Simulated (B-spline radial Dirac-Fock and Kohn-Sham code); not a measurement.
## No³⁺: scattering cross sections and density moments

System: nobelium as No³⁺, 1s2 2s2 2p6 3s2 3p6 3d10 4s2 4p6 4d10 4f14 5s2 5p6 5d10 5f11 6s2 6p6 7s2 (an excited configuration).

Input of the calculation (task.json; shells as n, l, electrons):

```json
{"items": [{
  "Z": 102,
  "q": 3,
  "cfg": [[1, 0, 2], [2, 0, 2], [2, 1, 6], [3, 0, 2], [3, 1, 6], [3, 2, 10], [4, 0, 2], [4, 1, 6], [4, 2, 10], [4, 3, 14], [5, 0, 2], [5, 1, 6], [5, 2, 10], [5, 3, 11], [6, 0, 2], [6, 1, 6], [7, 0, 2]],
  "A": 259,
  "rrms": 5.8989,
  "do": ["scatter"],
  "s": [0.0, 0.03, 0.04, 0.06, 0.07, 0.09, 0.12, 0.15, 0.19, 0.24, 0.31, 0.39, 0.5, 0.64, 0.81, 1.04, 1.33, 1.69, 2.16, 2.76, 3.52, 4.5, 5.74],
  "pz": [0, 0.1, 0.2, 0.3, 0.4, 0.5, 0.6, 0.8, 1.0, 1.2, 1.4, 1.6, 1.8, 2.0, 2.5, 3.0, 4.0, 5.0, 7.0, 10.0, 15.0, 20.0, 30.0, 40.0, 60.0, 100.0],
  "hv_scatter": [1000, 5000, 8047.8, 10000, 17479.3, 50000, 500000, 1000000]
}]}
```

Run with: `python xray_run.py task.json out`

Calculated with an atomic code on a B-spline grid, using Dirac-Fock densities.

| Item | Value |
| --- | --- |
| Sum of ⟨r⟩ | 50.93 bohr |
| Sum of ⟨r²⟩ | 58.07 bohr² |
| Sum of ⟨1/r⟩ | 955.83 per bohr |
| Langevin diamagnetic susceptibility | -46.0 × 10⁻⁶ cm³/mol |
| Lamb shielding (α²/3)Σ⟨1/r⟩ | 16970 ppm |

Coherent scattering is the Thomson cross section weighted by f₀², without anomalous dispersion; incoherent scattering is Klein-Nishina weighted by S. The Lamb formula is the non-relativistic shielding expression. Electron correlation is left out.

| hν (keV) | coherent (b) | incoherent (b) | incoherent per electron (b) |
| --- | --- | --- | --- |
| 1 | 6347 | 1.010 | 0.0102 |
| 5 | 4392 | 8.948 | 0.0904 |
| 8.0478 | 3236 | 13.84 | 0.140 |
| 10 | 2720 | 16.49 | 0.167 |
| 17.4793 | 1587 | 24.33 | 0.246 |
| 50 | 395.8 | 37.02 | 0.374 |
| 500 | 7.609 | 27.66 | 0.279 |
| 1000 | 2.043 | 20.61 | 0.208 |

Incoherent scattering overtakes coherent scattering between 50 and 500 keV.
